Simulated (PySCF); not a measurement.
Gas-phase reaction: Ga(CH3)3 + 4 CH ⇌ GaH(CH3)2 + C5H6 (cyclopentadiene)

Computed with PySCF and rigid-rotor harmonic-oscillator thermochemistry at 1 bar. † marks an energy on the PBE0/def2-TZVP geometry and frequencies; other levels use their own. Open shells (unrestricted): CH (multiplicity 2, electronic degeneracy 4); the rest are closed-shell singlets. Spin-orbit splitting is ignored; it lowers the true energy and changes the entropy of CH. B3LYP is the form with VWN-RPA correlation. Ga: all electrons, no relativistic terms. Methyl groups turn as free rotors in Ga(CH3)3, GaH(CH3)2. GaH(CH3)2: computed as isolated molecules; such fragments, hydroxides, amides, oligomers or adducts are transient or little studied in the gas. The harmonic model lacks anharmonicity and excited electronic states, which grow with temperature; levels with a mode under 35 cm⁻¹ are left out. Warning, spin contamination: CH (B3LYP/def2-TZVP†, BLYP/def2-TZVP†, M06-2X/def2-TZVP†, PBE/def2-TZVP†, PBE0/def2-TZVP, r2SCAN/def2-TZVP†, ωB97M-V/def2-TZVP†, ωB97X-V/def2-TZVP†).

| level | ΔE electronic, kJ | ΔH°(298 K), kJ | ΔS°(298 K), J/K | ΔG°(2000 K), kJ |
|---|---|---|---|---|
| B3LYP/def2-TZVP† | -2226 | -2152 | -495 | -1128 |
| BLYP/def2-TZVP† | -2213 | -2139 | -495 | -1114 |
| M06-2X/def2-TZVP† | -2281 | -2207 | -495 | -1183 |
| PBE/def2-TZVP† | -2376 | -2302 | -495 | -1278 |
| PBE0/def2-TZVP | -2334 | -2260 | -495 | -1236 |
| r2SCAN/def2-TZVP† | -2306 | -2232 | -495 | -1207 |
| ωB97M-V/def2-TZVP† | -2276 | -2202 | -495 | -1178 |
| ωB97X-V/def2-TZVP† | -2273 | -2199 | -495 | -1175 |
ΔH° is lowest at PBE/def2-TZVP† and highest at BLYP/def2-TZVP†. No reference value is set beside these.
